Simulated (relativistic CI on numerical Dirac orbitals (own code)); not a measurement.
**Sensitivity of the levels of Cn II to α and to the nuclear radius**

These numbers are calculated, not measured: Dirac-Coulomb-Breit CI, separate exchange-only KLI orbitals for each configuration, valence Slater integrals scaled by 0.85, P86 correlation energy added to each configuration, derivatives by finite differences, QED left out (own radial code, finite nucleus).

Configurations in the expansion (outside the closed core [Rn] 5f14): 6d10.7s, 6d9.7s2, 6d10.7p, 6d8.7s2.7p, 6d8.7s.7p2, 6d9.7s.7p, 6d10.7d, 6d8.7s2.7d. Levels of other configurations are missing.

With x = (α/α₀)² − 1 an excitation energy changes as ω = ω₀ + qx; K = 2q/ω₀ is the relative enhancement. Terms are leading LS components, so labels can repeat. The field-shift factor is F = δν/δ⟨r²⟩ for the transition from the lowest level.

Lowest level 6d9.7s2 2D_5/2.

| Level | ω₀ (cm⁻¹) | q (cm⁻¹) | K | F (GHz/fm²) |
| --- | --- | --- | --- | --- |
| 6d10.7s 2S_1/2 | 8874.0 | 158700 | 35.8 | -1120 |
| 6d9.7s2 2D_3/2 | 22875.1 | 13980 | 1.22 | 62 |
| 6d8.7s2.7p 4D°_7/2 | 46488.5 | -118500 | -5.1 | 304 |
| 6d9.7s.7p 4P°_5/2 | 49654.9 | 22370 | 0.901 | -687 |
| 6d8.7s2.7p 2D°_3/2 | 49834.5 | -80850 | -3.24 | 53.9 |
| 6d8.7s2.7p 2G°_9/2 | 50523.8 | -119200 | -4.72 | 324 |
| 6d9.7s.7p 4P°_5/2 | 52184.3 | -44320 | -1.7 | -162 |
| 6d9.7s.7p 4F°_7/2 | 56756.6 | 43990 | 1.55 | -784 |
| 6d10.7p 2P°_1/2 | 60389.0 | 27670 | 0.916 | -692 |
| 6d9.7s.7p 4D°_3/2 | 60797.7 | 6820 | 0.224 | -520 |
| 6d9.7s.7p 4F°_5/2 | 61939.5 | -3947 | -0.127 | -441 |
| 6d8.7s2.7p 4G°_7/2 | 71248.8 | -106000 | -2.97 | 373 |
| 6d8.7s2.7p 4D°_5/2 | 71262.8 | -73970 | -2.08 | 169 |

Correlation outside the listed configurations is missing or only estimated: errors of thousands of cm⁻¹ between configurations and terms are usual at this charge. Rates and lifetimes follow the computed energies and can be off by large factors. The fine structure of a lone outer electron comes out too small, for d and f at times inverted, and misplaced configurations move strength between like terms.
